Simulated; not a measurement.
A set of 12 reactions (ligand exchange), with CCSD(T)/CBS values in kJ/mol:

| reaction | ΔE |
| --- | --- |
| `C[CH2][AlH][CH3]` + `N=C=O` → `[CH3][AlH][N]=C=O` + `CC` | -171.5 |
| `[OH][Sn][Cl]` + CH₃SH → `C[S][Sn][OH]` + HCl | 37.4 |
| `[SiH3]C1C[AsH]1` + `C=CN[SiH2]Cl` → `C=CN([SiH3])[SiH2]Cl` + `C1C[AsH]1` | -29.8 |
| `C=CBC[SiH3]` + H₂Se → `C=CB[SeH]` + `C[SiH3]` | -76.2 |
| `F[SiH2]C#[C][GeH3]` + `O=C[SeH]` → `O=C[Se][GeH3]` + `C#C[SiH2]F` | -49.8 |
| `[BH2][SnH2][CH2]Cl` + `OCO[SiH3]` → `BOCO[SiH3]` + `Cl[CH2][SnH3]` | -143.1 |
| `C#CSB[SiH2]C` + `[SiH3]S` → `C[SiH2]S[SiH3]` + `BSC#C` | -75.2 |
| `[CH3][InH][CH2]F` + HI → `F[CH2][InH][I]` + CH₄ | -190.6 |
| `CB([SiH3])[SiH3]` + `C=N` → `C=NB(C)[SiH3]` + SiH₄ | -135.9 |
| `C[SiH2]B(O)O` + NH₃ → `NB(O)O` + `C[SiH3]` | -117.8 |
| `[CH3][V](=[NH])([Cl])[Cl]` + HCl → `[NH]=[V]([Cl])([Cl])[Cl]` + CH₄ | -137.5 |
| `[CH3][AlH][SiH2]C` + `BN[SiH3]` → `BN([SiH3])[SiH2]C` + `[CH3][AlH2]` | -49.7 |

Program: an electronic-structure code. Geometries: PBE0-D4/def2-TZVP. ΔE: electronic, gas phase. CCSD(T)/CBS is the MP2 limit (def2-TZVPP, def2-QZVPP) plus CCSD(T) − MP2 in def2-TZVPP, frozen cores. This one scheme is used for every species. DFT in def2-TZVPP. Elements past krypton have def2 core potentials. For As, Ge, I, In, Se, Sn, V outer-core shells are correlated without core-valence functions, which leaves a few kJ/mol of doubt a bond. Scalar relativity is left out up to krypton. One conformer a species, not always the lowest. Close contacts that the SMILES don't draw, and that count in the energies: Cl···B 2.10 Å in `[BH2][SnH2][CH2]Cl`.

(1) Give the mean, mean absolute and largest difference (level minus CCSD(T)/CBS, kJ/mol) for: r2SCAN-D4, PBE0-D4, ωB97X-V, PBE, PBE0, HF/def2-TZVPP, SCS-MP2/def2-TZVPP, CCSD(T)/def2-TZVPP, HF/def2-QZVPP, MP2/def2-QZVPP, SCS-MP2/def2-QZVPP, HF/CBS(def2), MP2/CBS(def2), CCSD/CBS(def2). (Best estimate.)

The largest T1 diagnostic in the set is 0.030, for `[CH3][V](=[NH])([Cl])[Cl]` (customary mark 0.02).

CCSD(T)/CBS is a level of theory with its own doubt, and the functionals carry their triple-zeta basis error, so these figures describe this set and don't rank the functionals.

Answers

(1) The calculation gave: 
| level | mean | mean absolute | largest |
| --- | --- | --- | --- |
| r2SCAN-D4 | -2.1 | 4.3 | -17.8 |
| PBE0-D4 | 2.1 | 4.7 | 15.2 |
| ωB97X-V | 0.9 | 2.8 | -10.4 |
| PBE | 4.3 | 10.3 | 28.0 |
| PBE0 | 2.4 | 5.3 | 20.7 |
| HF/def2-TZVPP | -8.8 | 16.9 | -57.6 |
| SCS-MP2/def2-TZVPP | -5.7 | 7.9 | -33.9 |
| CCSD(T)/def2-TZVPP | 0.5 | 3.0 | 11.0 |
| HF/def2-QZVPP | -8.9 | 17.4 | -58.5 |
| MP2/def2-QZVPP | -7.3 | 7.7 | -49.0 |
| SCS-MP2/def2-QZVPP | -6.0 | 7.2 | -33.8 |
| HF/CBS(def2) | -8.9 | 17.4 | -58.6 |
| MP2/CBS(def2) | -7.5 | 8.5 | -48.8 |
| CCSD/CBS(def2) | 0.2 | 3.5 | 12.5 |

Wall times of runs on species here (2 to 15 atoms): PBE0-D4/def2-TZVPP single point (45 runs), 0.2 to 11 s each on 2 to 4 threads, plus one NVIDIA H100 GPU for 3 of the runs; wB97X-V/def2-TZVPP single point (45 runs), 0.6 to 18 s each on 2 to 4 threads, plus one NVIDIA H100 GPU for 3 of the runs; PBE0-D4/def2-TZVP relaxation (45 runs), 0.65 s to 2.2 min each on 2 to 4 threads, plus one NVIDIA H100 GPU for 3 of the runs; PBE0-D4/def2-TZVP vibrational analysis (37 runs), 1.5 s to 9 min each on 2 to 4 threads, plus one NVIDIA H100 GPU for 2 of the runs. They ran on various AMD EPYC, Arm Neoverse and Intel Xeon processors (where recorded). Some hosts and some GPUs were shared, so the times are rough. The program was a development build.
